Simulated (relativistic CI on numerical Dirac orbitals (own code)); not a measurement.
# Sensitivity of the levels of Bk66+ to α and to the nuclear radius

Method of calculation: Dirac-Coulomb-Breit CI, separate exchange-only KLI orbitals for each configuration, derivatives by finite differences, unscaled Slater integrals, QED left out (own radial code, finite nucleus).

Configurations in the expansion (outside the closed core [Ar] 3d10): 4s²4p, 4s²4d, 4s4p², 4p³, 4s²4f, 4s4p4d, 4s4p4f, 4p4d². Levels of other configurations are missing.

With x = (α/α₀)² − 1 an excitation energy changes as ω = ω₀ + qx; K = 2q/ω₀ is the relative enhancement. Terms are leading LS components, so labels can repeat. The field-shift factor is F = δν/δ⟨r²⟩ for the transition from the lowest level.

Lowest level 4s²4p ²P°1/2.

```tsv
Level	ω₀ (cm⁻¹)	q (cm⁻¹)	K	F (GHz/fm²)
4s4p² ⁴P1/2	1358240	410100	0.604	-21200
4s²4p ²P°3/2	3407425	4.959e+06	2.91	-3500
4s4p² ⁴P3/2	4583269	5.341e+06	2.33	-24400
4s4p² ²D5/2	4695742	5.351e+06	2.28	-24400
4s4p² ²D3/2	4845953	5.331e+06	2.2	-23400
4s4p² ²P1/2	4871364	5.336e+06	2.19	-24500
4s²4d ²D3/2	5437773	5.122e+06	1.88	-4410
4s²4d ²D5/2	6093724	5.833e+06	1.91	-3440
4p³ ²P°3/2	6169488	5.754e+06	1.87	-44300
4s4p4d ⁴F°3/2	6485705	5.488e+06	1.69	-24800
4s4p4d ⁴F°5/2	6591329	5.509e+06	1.67	-24500
4s4p4d ⁴D°1/2	6756887	5.519e+06	1.63	-24500
4s4p4d ²P°3/2	6787949	5.539e+06	1.63	-25100
```

At this charge energies of transitions that change n are usually good to better than 1 %, and those within a shell (Δn = 0) to a few per cent.
